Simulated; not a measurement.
Reactions of `C[Si]1(F)[SiH2]S1`.

Computed with an electronic-structure code on PBE0-D4/def2-TZVP structures; ΔE is electronic, products minus reactants. CCSD(T)/CBS is the MP2 limit (def2-TZVPP, def2-QZVPP) plus CCSD(T) − MP2 in def2-TZVPP, frozen cores. This one scheme is used for every species, atoms too. No spin–orbit coupling; open shells (•) take unrestricted orbitals. Spin–orbit coupling would lower the free atoms: a little for C, F, S, Si. Bonds to Se, Ti are less sure, by a few kJ/mol each and by 10 to 20 or more in all where they break to atoms, as the def2 sets lack core-valence functions. Scalar relativity is left out up to krypton. One conformer a species, not always the lowest.

Question: Order these by ΔE at CCSD(T)/CBS, lowest first. (Estimate.)
A. `C[Si]1(F)[SiH2]S1` → `[CH2]` (triplet) + `F[SiH]1[SiH2]S1`
B. `C[Si]1(F)[SiH2]S1` + H₂ → `F[SiH]1[SiH2]S1` + CH₄
C. `C[Si]1(F)[SiH2]S1` + H₂ → `C[SiH]1[SiH2]S1` + H–F
D. `C[Si]1(F)[SiH2]S1` → `F[Si]1([SiH3])CS1`
E. `C[Si]1(F)[SiH2]S1` → C• + F• + 5 H• + S• + 2 Si•
F. `C[Si]1(F)[SiH2]S1` → `F[Si]1(S)C[SiH2]1`
G. `C[Si]1(F)[SiH2]S1` + `[OH][Ti]([F])([Cl])[SeH]` → `C[Se][Ti]([OH])([F])[Cl]` + `F[SiH]1[SiH2]S1`

Answer: B (-13.6 kJ/mol), G (+54.7 kJ/mol), C (+111.7 kJ/mol), D (+123.1 kJ/mol), F (+140.0 kJ/mol), A (+489.5 kJ/mol), E (+3590.9 kJ/mol).

Largest T1 diagnostic: 0.023, for `[OH][Ti]([F])([Cl])[SeH]`.

Wall times of runs on species here (2 to 10 atoms): PBE0-D4/def2-TZVP vibrational analysis (7 runs), 0.15 s to 4.1 min each on 2 to 4 threads; PBE0-D4/def2-TZVP relaxation (11 runs), 0.15 to 59 s each on 2 to 4 threads, plus one NVIDIA H100 GPU for 2 of the runs. They ran on various AMD EPYC, Arm Neoverse and Intel Xeon processors (where recorded). Some hosts and some GPUs were shared, and the program was a development build.
